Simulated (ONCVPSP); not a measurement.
# LDA (Perdew-Wang 92) ONCV dataset for barium (Ba), scalar-relativistic all-electron reference.

barium, optimised norm-conserving Vanderbilt (ONCV), made with ONCVPSP 4.0.1 (LDA (Perdew-Wang 92), scalar-relativistic). Core [Kr] 4d10, reference 5s2 5p6 (charge +2). Waves: 5s: rc 1.70 bohr, ncon 4, nbas 7, qcut 4.3 1/bohr, 3 projectors, debl 0.8 Ha; 5p: rc 2.20 bohr, ncon 3, nbas 6, qcut 3.4 1/bohr, 3 projectors, debl 0.3 Ha; d scattering state at 0.16 Ha: rc 1.70 bohr, ncon 4, nbas 8, qcut 4.7 1/bohr, 2 projectors, debl 3.5 Ha. Local part: polynomial inside 1.40 bohr (lpopt 5, dvloc0 2 Ha). Core correction: polynomial model core, fcfact 0.5.

All-electron outer shells of the reference configuration (LDA (PZ), scalar-relativistic, ld1.x):

| shell | level (eV) | outermost node (bohr) | outermost maximum (bohr) |
| --- | --- | --- | --- |
| 5p | -31.07 | 0.86 | 1.67 |

Does the generator finish with these settings?

No. ONCVPSP 4.0.1 stopped with "ERROR pspot: first pseudo wave function has node, program will stop": the optimised pseudo-wave of the first projector has a node, so the radial equation cannot be inverted for a potential. It happened in the s channel.

Cost: the ONCVPSP run behind this lasted 0.18 s of wall time on one thread (processor not recorded).
